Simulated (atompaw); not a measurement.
Pseudopotential generation for At: PAW (atompaw), PBE, scalar-relativistic.

- Element: astatine
- Generator: atompaw 4.2.0.5
- Type: PAW
- Functional: PBE
- Relativity: scalar-relativistic
- Frozen core: [Xe] 4f14
- Valence charge: 17
- Reference configuration: 5d10 6s2 6p5
- Partial waves: 6s (bound): rc 2.30 bohr; 6s channel at 2.5 Ry: rc 2.30 bohr; 6p (bound): rc 2.30 bohr; 6p channel at -0.05 Ry: rc 2.30 bohr; 5d (bound): rc 2.00 bohr; 5d channel at 0.05 Ry: rc 2.00 bohr
- Local potential: bessel scheme, radius 1.55 bohr
- Core correction: smooth core density matched at 1.55 bohr
- Augmentation charge: besselshape compensation charge, radius 1.95 bohr; PAW radius 2.30 bohr; waves and projectors: custom rrkj vanderbiltortho

All-electron outer shells of the reference configuration (PBE, scalar-relativistic, ld1.x):

```
shell  level (eV)  outermost node (bohr)  outermost maximum (bohr)
   5s     -186.52                   0.43                      0.74
   5p     -116.83                   0.46                      0.82
   5d      -39.62                   0.49                      0.97
   6s      -19.37                   0.93                      1.70
   6p       -6.67                   1.07                      2.19
```

(1) Estimate the cutoffs (Ry, on a coarse ladder) from which the occupation-weighted sum of valence levels, in a spherical-Bessel basis at the reference potential, stays within 10 and 1 mRy of its value at 400 Ry.

(2) Does the potential have ghost states?

(3) Is the overlap operator S = 1 + Σ q|β⟩⟨β| positive definite (Bessel basis up to 400 Ry)?

(4) Which valence shell sets the plane-wave cutoff?

## Answers

(1) 30 Ry and 50 Ry.

(2) No extra level below or beside the all-electron valence levels (s, p, d, f tested).

(3) Yes: its lowest eigenvalue is 0.08 (d channel).

(4) 5d: its level needs 30 Ry to come within 1 mRy, against 8 Ry for 6s.

The atompaw run behind this took 13 s of wall time on one thread (processor not recorded).
